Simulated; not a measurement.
Gas-phase electronic energies from the program, PBE0-D4/def2-TZVP geometries. CCSD(T)/CBS adds triple-zeta CCSD(T) − MP2 to the extrapolated MP2 energy (def2 sets, frozen cores). Functionals use def2-TZVPP. For Br outer-core shells are correlated without core-valence functions, which leaves a few kJ/mol of doubt a bond. Scalar relativity is left out up to krypton. One conformer a species, not always the lowest. Close contacts that the SMILES don't draw, and that count in the energies: Br···B 2.32 Å in `BCBr`.

Consider the redistribution: `BC[SiH3]` + `B[SiH2]CBr` → `B[SiH2]C[SiH3]` + `BCBr`.

`BC[SiH3]`:

Cartesian coordinates in Å:
```
B -1.267 -0.795 -0.317
C -0.591 0.321 0.487
Si 1.222 0.357 -0.070
H -1.735 -0.571 -1.397
H -1.273 -1.922 0.089
H -0.541 0.148 1.566
H -0.957 1.330 0.277
H 1.324 0.682 -1.516
H 1.938 1.402 0.707
H 1.880 -0.952 0.173
```

`B[SiH2]CBr`:

Z-matrix (Å, degrees):
```
Si
C 1 1.884
B 1 2.011 2 113.4
H 1 1.490 2 108.5 3 121.2
H 1 1.490 2 108.6 3 -121.4
Br 2 1.946 1 110.8 3 -179.9
H 2 1.090 1 112.2 3 61.3
H 2 1.090 1 112.2 3 -61.1
H 3 1.196 1 123.7 2 0.5
H 3 1.197 1 119.1 2 -179.6
```

`B[SiH2]C[SiH3]`:

Z-matrix (Å, degrees):
```
Si
C 1 1.879
B 1 2.009 2 116.1
H 1 1.497 2 109.2 3 -119.2
H 1 1.493 2 109.2 3 124.8
Si 2 1.871 1 114.3 3 176.2
H 2 1.095 1 108.7 3 54.2
H 2 1.095 1 108.8 3 -61.8
H 3 1.197 1 119.6 2 170.9
H 3 1.197 1 123.2 2 -10.9
H 6 1.488 2 110.1 1 -60.6
H 6 1.489 2 111.4 1 179.2
H 6 1.488 2 110.3 1 59.0
```

`BCBr`:

Cartesian coordinates in Å:
```
B -0.851 0.016 -0.128
C 0.600 0.219 0.391
Br 0.973 -0.999 -1.135
H -1.516 -0.862 0.330
H -1.296 0.782 -0.928
H 0.949 -0.292 1.282
H 1.141 1.138 0.188
```

```csv
level,ΔE (kJ/mol)
PBE,-12.5
r2SCAN,-10.6
```

(1) What does CCSD(T)/CBS give? (Best estimate.)

Largest T1 diagnostic among the species: 0.011.

Results:

(1) The calculation gave: -9.2 kJ/mol. The listed levels differ from it by -3.3, -1.4 kJ/mol.

In def2-TZVPP, CCSD(T) changes the Hartree–Fock value by −17.0 kJ/mol (the triples alone add −3.3 kJ/mol) and MP2 changes it by −18.4 kJ/mol.

CCSD(T)/CBS has its own doubt, a few kJ/mol and more with outer-core shells, so smaller differences from it don't rank the levels.

Wall times of runs on species here (7 to 13 atoms): PBE0-D4/def2-TZVPP single point (4 runs), 1 to 3.2 s each on 2 to 4 threads; PBE0-D4/def2-TZVP relaxation (4 runs), 7.5 to 43 s each on 2 to 4 threads; PBE0-D4/def2-TZVP vibrational analysis (2 runs), 34 to 96 s each on 2 threads; CCSD(T)/def2-TZVPP single point (4 runs), 14 s to 2.3 min each on 2 to 4 threads. They ran on various AMD EPYC and Arm Neoverse processors. The hosts were shared, so the times are rough. The program was a development build.
